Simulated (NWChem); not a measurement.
|  | SMILES | formula | geometry optimised at |
|---|---|---|---|
| A | [NH2][Ga]([OH])[F] | GaNH3OF | PBE0/def2-SVP |
| B | CB(F)O[SiH3] | CH6BFOSi | PBE-D3(BJ)/def2-SVP |
| C | [Cl][SbH][Cl] | SbHCl2 | PBE-D3(BJ)/def2-SVP |
| D | C1=NCB1C#C | C4H4BN | PBE0/def2-SVP |

Problem. Rank by dipole moment, lowest first, as NWChem gives it at PBE/def2-SVP; def2 core potentials past Kr. Flexible species stand in one conformer each, which need not be the lowest.

Solution. D (1.03 D), A (1.47 D), B (1.97 D), C (2.76 D)
